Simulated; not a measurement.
Trial structure: Cl2H4O2Si2 (intended: SMILES O[Si@H](Cl)O[SiH2]Cl), all coordinates scaled by 1.20.

```xyz
10

O     -1.7775     0.2429     1.5025
Si    -1.3667    -0.2561    -0.4555
Cl    -0.7351    -2.6893    -0.6192
O      0.1159     0.9692    -1.2248
Si     1.8161     0.7207    -0.0694
Cl     3.2953    -1.0289    -1.1036
H     -2.6748    -0.4718     1.8121
H     -2.8310    -0.0144    -1.4099
H      2.7015     2.2463    -0.0368
H      1.4563     0.2814     1.6046
```
Charge 0, spin multiplicity 1.

Method: PBE0/def2-TZVP, restricted as run.

After 19 energy evaluations the energy has fallen by 9.65 eV and the intended bonds are there. Against the start: Newly counted as bonds: O1–H7 (1.19 → 0.96 Å), Si2–H8 (1.76 → 1.47 Å), Si5–H9 (1.76 → 1.48 Å), Si5–H10 (1.77 → 1.48 Å). The end point (C1): very flat minimum (lowest mode 6i cm⁻¹; its symmetry is not resolved).

Final geometry:
Bonds (Å): O1–Si2 1.628, O1–H7 0.958, Si2–Cl3 2.050, Si2–O4 1.615, Si2–H8 1.469, O4–Si5 1.628, Si5–Cl6 2.046, Si5–H9 1.475, Si5–H10 1.477; angles (°): Si2–O1–H7 118.5, O1–Si2–Cl3 109.2, O1–Si2–O4 107.8, O1–Si2–H8 112.8, Cl3–Si2–O4 110.9, Cl3–Si2–H8 107.9, O4–Si2–H8 108.2, Si2–O4–Si5 149.2, O4–Si5–Cl6 109.8, O4–Si5–H9 108.1, O4–Si5–H10 110.7, Cl6–Si5–H9 107.9, Cl6–Si5–H10 107.7, H9–Si5–H10 112.6.

Bonds are judged by distance (1.2 times the sum of covalent radii, 1.32 for bridging hydrogen, 1.5 where pieces are held stiffly; atoms across a flat four-ring of two O, N, S or halogen bridges, and doubly bridged s-block atoms, are not joined).
